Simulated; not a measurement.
A geometry relaxed with B3LYP-D3(BJ)/def2-SVP, charge 0, multiplicity 1:

```xyz
20

C      0.7845     1.0904    -0.1838
C      0.1971    -0.1991     0.0482
H     -1.5277    -2.4405    -0.4831
C      2.4478    -1.0455     0.3137
H      0.6995    -2.2775     0.4844
C      1.0894    -1.2748     0.3011
C     -1.4266     2.0402    -0.4683
H     -2.9567    -1.6305     0.1982
C      2.9184     0.2700     0.0715
H     -1.6023    -2.0942     1.2532
H      3.9980     0.4673     0.0786
H      3.1574    -1.8531     0.5054
H      0.4160     3.1701    -0.6145
N      2.1307     1.2945    -0.1667
C     -1.2282    -0.3497     0.0170
C     -0.0610     2.2041    -0.4423
H     -2.0790     2.8941    -0.6667
C     -2.0040     0.7661    -0.2389
H     -3.0920     0.6634    -0.2652
C     -1.8613    -1.6952     0.2582
```

Question: Write the SMILES of this molecule.

Answer: `Cc1cccc2ncccc12`
